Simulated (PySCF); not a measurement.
## Effect of structural changes

Level of theory: quadratic response CAM-B3LYP/aug-cc-pVDZ first hyperpolarisability, Taylor convention, gas phase (PySCF 2.14.0). Geometry: PBE0-D3(BJ)/def2-SVP.

Each molecule in one low-energy conformer.

(1) How does the norm of the vector part βᵢ = ⅓ Σⱼ (βᵢⱼⱼ + βⱼᵢⱼ + βⱼⱼᵢ) of the static first hyperpolarisability change along this series?
- CB(C)C(=C=CC#N)C#N (H replaced by B(CH3)2)
- C#CC(=C=CC#N)C#N (H replaced by ethynyl)
- N#CC=C=C(C#N)C#N (H replaced by CN)
- CN(C)C(=C=CC#N)C#N (H replaced by N(CH3)2)
- N#CC=C=C(C#N)C(F)(F)F (H replaced by CF3)

Answers

(1) 
```
             molecule  static β vector norm (au)  static β HRS (au)  S1 (eV)
   CB(C)C(=C=CC#N)C#N                         62                 66     4.66
     C#CC(=C=CC#N)C#N                        110                 51     4.74
     N#CC=C=C(C#N)C#N                        100                 40     4.96
   CN(C)C(=C=CC#N)C#N                        239                122     3.64
N#CC=C=C(C#N)C(F)(F)F                        175                 66     5.23
```
The norm of the vector part βᵢ = ⅓ Σⱼ (βᵢⱼⱼ + βⱼᵢⱼ + βⱼⱼᵢ) of the static first hyperpolarisability is lowest for CB(C)C(=C=CC#N)C#N and highest for CN(C)C(=C=CC#N)C#N.

Timing: 5 timed runs behind this (inputs of 10 to 17 atoms) took 38 to 95 s of wall time each (median 72 s), on one thread of Arm Neoverse V1. The hosts were shared with other jobs, which can slow a run.
